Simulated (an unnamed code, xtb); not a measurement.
One start relaxed at several levels (xtb for GFN2-xTB, else the unnamed code in def2-TZVP; correlated levels with the program's default frozen cores; the unnamed code runs restricted): [H3O2]+ (intended: SMILES O[OH2+]), every atom displaced at random, sigma 0.40 A.

```xyz
5

O      0.6464     0.3409    -0.1702
O     -0.1612    -0.5046     0.2613
H     -0.2886     1.2119    -1.3277
H     -1.3926    -0.0970     0.7827
H      1.1960    -0.9512     0.4541
```
Charge +1, spin multiplicity 1.

Bonds are judged by distance (1.2 times the sum of covalent radii, 1.32 for bridging hydrogen, 1.5 where pieces are held stiffly; atoms across a flat four-ring of two O, N, S or halogen bridges, and doubly bridged s-block atoms, are not joined).

| level | first stationary point | lowering from it (kcal/mol) | final structure | point group | O–O bonds (Å) | O–H bonds (Å) | lowest mode (cm⁻¹) | rough cost (core-s, shared machine) |
|---|---|---|---|---|---|---|---|---|
| GFN2-xTB | minimum | 0.0 | same bonds | Cs | 1.418 | 0.982 to 1.001 | 296 | - |
| HF | minimum | 0.0 | same bonds | Cs | 1.395 | 0.959 to 0.965 | 462 | 10 |
| r2SCAN0 | minimum | 0.0 | same bonds | Cs | 1.424 | 0.974 to 0.980 | 442 | 40 |
| MP2 | minimum | 0.0 | same bonds | Cs | 1.439 | 0.983 to 0.991 | 435 | 50 |
| CCSD(T) | minimum | 0.0 | same bonds | Cs | (withheld) | (withheld) | (withheld) | 500 |

Estimate the withheld CCSD(T) entries.


- CCSD(T), O–O bonds (Å): 1.460
- CCSD(T), O–H bonds (Å): 0.983 to 0.989
- CCSD(T), lowest mode (cm⁻¹): 425
